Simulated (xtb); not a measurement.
C₄H₉Cl₃Sn, triplet, at the geometry of the source list (GFN-xTB shapes and energies of metal compounds can be far from the true ones) (a higher spin typed on purpose: for a closed-shell molecule this is an excited state); GFN2-xTB with ALPB(water) (xtb).

A correct input:

xtb was given this input:
```
$ xtb mol.xyz --gfn 2 --chrg 0 --uhf 2 --alpb water --json

# file mol.xyz
17

C     -2.55570000     0.21460000     0.05930000
C     -1.07930000     0.34140000    -0.29060000
C     -0.31020000    -0.93140000     0.04990000
C      1.08890000    -0.96070000    -0.48800000
Sn     2.46520000     0.66390000     0.34860000
Cl     2.88530000     2.37870000    -1.19710000
Cl     1.72010000     1.73630000     2.30180000
Cl     4.57080000    -0.20270000     0.90680000
H     -3.03530000    -0.54530000    -0.55730000
H     -3.06480000     1.16040000    -0.09950000
H     -2.67630000    -0.06830000     1.10360000
H     -0.64780000     1.17620000     0.26630000
H     -0.97110000     0.56080000    -1.35220000
H     -0.30980000    -1.08030000     1.13240000
H     -0.83350000    -1.78830000    -0.39220000
H      1.62230000    -1.87260000    -0.23250000
H      1.13130000    -0.78260000    -1.55940000
```

It converges to -28.93973 Eh.

Edit:
```diff
-$ xtb mol.xyz --gfn 2 --chrg 0 --uhf 2 --alpb water --json
+$ xtb mol.xyz --gfn 2 --chrg 0 --uhf 3 --alpb water --json
```

### Question
What does the program do after this edit?

### Answer
--uhf was given the multiplicity, not the number of unpaired electrons. The program accepts it and gives the same energy as the correct input, -28.93973 Eh, so here the slip does no harm.

Edit:
```diff
-$ xtb mol.xyz --gfn 2 --chrg 0 --uhf 2 --alpb water --json
+$ xtb mol.xyz --gfn 2 --chrg 0 --uhf 2 --alpb water --iterations 3 --json
```

### Question
What happens when this is run?

### Answer
--iterations 3 is too few SCF cycles. The run doesn't converge: `-1- scf: Self consistent charge iterator did not converge`.

Edit:
```diff
-$ xtb mol.xyz --gfn 2 --chrg 0 --uhf 2 --alpb water --json
+$ xtb mol.xyz --gfn 2 --chrg 0 --uhf 2 --alpb acteone --json
```

### Question
What happens when this is run?

### Answer
The solvent name is misspelt. The program stops before any SCF cycle: `-1- solv_model_loadInternalParam: solvent: 'acteone' is not parametrized`.

Edit:
```diff
 # file mol.xyz
-17
+18
+H    -3.06480000    1.16040000   -0.09950000
```

### Question
What does the program do after this edit?

### Answer
The line of atom 10 was pasted twice. The program stops before any SCF cycle: `-1- Found *very* short distance of  0.000E+00 for H10-H11`.
